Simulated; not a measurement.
input.yaml

```yaml
crystal:
  periodic: [false, false, false]
  atoms:
    - { symbol: Ga, position_ang: [0.0, 0.0, 0.0] }
    - { symbol: Cl, position_ang: [0.0, 0.0, 2.59] }
    - { symbol: Cl, position_ang: [1.9398, 0.0, -1.12] }
    - { symbol: O, position_ang: [-1.5501, 0.0, -0.895] }
    - { symbol: H, position_ang: [-2.0598, -0.8467, -0.6865] }
    - { symbol: F, position_ang: [0.4207, -1.8508, 0.6306] }
    - { symbol: H, position_ang: [0.314, -1.3815, 1.7691] }
basis:
  gaussian: { orbitals: def2-SVP }
hamiltonian:
  xc: { name: BHLYP }
relax:
  f_tol: 0.15
  max_steps: 25
  restrain:
    - { distance: [0, 5], at: 1.7, k: 30.0 }
    - { distance: [6, 1], at: 1.37, k: 30.0 }
    - { distance: [0, 1], at: 3.44, k: 30.0 }
    - { distance: [6, 5], at: 2.12, k: 30.0 }
output:
  orbitals: {}
```

Launched with:

```bash
$ dft run input.yaml --threads 2 --pin off --max-ram 3072MiB --backend cpu --events-out ev --progress --plain --runs-dir out
```

Hardware: 2 threads of Arm Neoverse V1, with other jobs on the host.

Q: Roughly how long does this run take, and how much memory?

A: 32 s, with a peak of 0.26 GiB, for 8 ionic steps.
